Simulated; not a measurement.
C4H6Si can be A, `C=C1[SiH2]C1=C`, or B, `C#C/C=C\[SiH3]`.

Computed with an electronic-structure code on PBE0-D4/def2-TZVP structures; ΔE is electronic, products minus reactants. CCSD(T)/CBS is the MP2 limit (def2-TZVPP, def2-QZVPP) plus CCSD(T) − MP2 in def2-TZVPP, frozen cores. Functionals use def2-TZVPP.

A:

Z-matrix (Å, degrees):
```
Si
C 1 1.834
C 1 1.834 2 46.9
H 1 1.482 2 120.4 3 -104.7
H 1 1.481 2 120.4 3 104.8
C 2 1.329 1 155.0 3 -179.6
C 3 1.329 1 155.0 2 -179.6
H 6 1.085 2 121.5 1 -0.4
H 6 1.088 2 121.7 1 179.6
H 7 1.088 3 121.7 1 179.5
H 7 1.085 3 121.5 1 -0.5
```

B:

```xyz
11

C     1.178    1.966   -0.973
C     0.780    0.835   -1.088
C     0.311   -0.495   -1.220
C    -0.347   -1.144   -0.249
Si   -0.741   -0.392    1.415
H     1.528    2.965   -0.869
H     0.516   -0.979   -2.173
H    -0.661   -2.163   -0.461
H     0.504    0.003    2.123
H    -1.605    0.808    1.260
H    -1.462   -1.403    2.233
```

(1) Which isomer does CCSD(T)/CBS put lower? Give the gap. (Estimate.)

(2) Give E(B) − E(A) in kcal/mol with PBE0-D4, MP2/def2-TZVPP, B2PLYP, PBE-D4, HF/def2-TZVPP, CCSD(T)/def2-TZVPP, CCSD/def2-TZVPP. (Estimate.)

Largest T1 diagnostic: 0.013.

Results:

(1) The calculation gave: B, by 10.1 kcal/mol.

(2) Computed: PBE0-D4 -4.0, MP2/def2-TZVPP -11.5, B2PLYP -10.4, PBE-D4 -2.8, HF/def2-TZVPP -16.7, CCSD(T)/def2-TZVPP -10.4, CCSD/def2-TZVPP -11.5. None reverses the order clearly.

From PBE to PBE0 (25 % exact exchange), in def2-TZVPP and without D4, E(B) − E(A) moves by −1.2 kcal/mol. In def2-TZVPP, CCSD(T) changes the Hartree–Fock value by +6.3 kcal/mol (the triples alone add +1.1 kcal/mol) and MP2 changes it by +5.2 kcal/mol.

Wall-clock times of runs on species here (11 atoms): PBE-D4/def2-TZVPP single point (2 runs), 2.6 to 2.9 s each; PBE0-D4/def2-TZVPP single point (2 runs), 2.9 to 3.8 s each; MP2/def2-QZVPP single point (2 runs), 24 to 26 s each; PBE0-D4/def2-TZVP relaxation (2 runs), 28 to 33 s each; CCSD(T)/def2-TZVPP single point (2 runs), 1.7 to 2.1 min each. They ran on 4 threads of AMD EPYC 7R43 or Arm Neoverse V1. The hosts were shared with other jobs. The program was a development build.
